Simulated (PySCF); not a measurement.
Computed magnetic data of one metal complex (SC-NEVPT2 in the d shell, PySCF, with spin-orbit coupling):

| T / K | χT / cm³ K mol⁻¹ | μeff / μB |
| --- | --- | --- |
| 2 | 0.332 | 1.63 |
| 5 | 0.336 | 1.64 |
| 10 | 0.343 | 1.66 |
| 20 | 0.356 | 1.69 |
| 30 | 0.369 | 1.72 |
| 50 | 0.396 | 1.78 |
| 75 | 0.430 | 1.85 |
| 100 | 0.463 | 1.92 |
| 150 | 0.530 | 2.06 |
| 200 | 0.596 | 2.18 |
| 250 | 0.659 | 2.29 |
| 300 | 0.716 | 2.39 |

Powder magnetisation at 2 K: 0.15 μB at 0.5 T, 0.29 μB at 1 T, 0.53 μB at 2 T, 0.70 μB at 3 T, 0.87 μB at 5 T, 0.93 μB at 7 T.

Problem. Which of these complexes, all computed at model or optimised geometries, gave the data?
A. [CrCl4]+ (d1, tetrahedral)
B. [Cu(NH3)4]2+ (d9, tetrahedral)
C. [TiF5]2- (d1, square pyramidal)
D. [Ti(CN)6]3- (d1, octahedral)

Solution. B. [Cu(NH3)4]2+ (d9, tetrahedral) has NEVPT2: 2S+1 = 2, 2.39 μB at 300 K, 1.66 μB at 10 K, 0.93 μB at 7 T. The others: [Ti(CN)6]3- (d1, octahedral) has NEVPT2: 2S+1 = 2, 1.96 μB at 300 K, 0.50 μB at 10 K, 0.04 μB at 7 T; [TiF5]2- (d1, square pyramidal) has NEVPT2: 2S+1 = 2, 1.83 μB at 300 K, 0.44 μB at 10 K, 0.04 μB at 7 T; [CrCl4]+ (d1, tetrahedral) has NEVPT2: 2S+1 = 2, 1.72 μB at 300 K, 1.70 μB at 10 K, 0.96 μB at 7 T.

The d shell alone is too small an active space for [Ti(CN)6]3- (an active orbital has only 0.69 squared overlap with the free ion's shell): its levels, fitted parameters, g values and moments show what this model gives and aren't sound predictions.

The d shell alone is too small an active space for [CrCl4]+ (an active orbital has only 0.60 squared overlap with the free ion's shell): its levels, fitted parameters, g values and moments show what this model gives and aren't sound predictions.

On [Cu(NH3)4]2+: The ground state is orbitally degenerate in this regular structure, which would distort (Jahn–Teller), so its moment is that of the undistorted model.

Timing: 4 timed runs behind this (inputs of 5 to 17 atoms) needed 4.3 to 44 s of wall time each, on one thread of various Arm Neoverse processors. The hosts were shared with other jobs, which can slow a run.
